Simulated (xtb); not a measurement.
Input for xtb:
```
$ xtb mol.xyz --gfn 0 --chrg -1 --uhf 1 --alpb toluene --json

# file mol.xyz
13

B      1.34730000     0.34640000     1.03610000
H      1.99600000    -0.59890000     1.33940000
H      1.67340000     0.85920000     0.01360000
H      1.16240000     1.10420000     1.92870000
C     -0.10590000    -1.39340000    -0.81770000
S     -0.43980000    -0.40620000     0.67400000
C     -1.26640000     1.00750000    -0.12020000
H      0.46300000    -0.79850000    -1.52590000
H     -1.04480000    -1.72520000    -1.24930000
H      0.48310000    -2.24900000    -0.50420000
H     -0.61780000     1.42270000    -0.88580000
H     -1.43840000     1.74880000     0.65330000
H     -2.21200000     0.68250000    -0.54200000
```

**Question.** Estimate the total energy that GFN0-xTB with ALPB(toluene) (xtb 6.7.1) returns for this input.

**Answer.** -30.439489 Ry

**Question.** Predict the partial charges in atom order from GFN0-xTB with ALPB(toluene).

**Answer.** B1 -0.28, H2 -0.03, H3 -0.01, H4 -0.03, C5 -0.43, S6 0.06, C7 -0.43, H8 0.04, H9 0.02, H10 0.01, H11 0.04, H12 0.01, H13 0.02
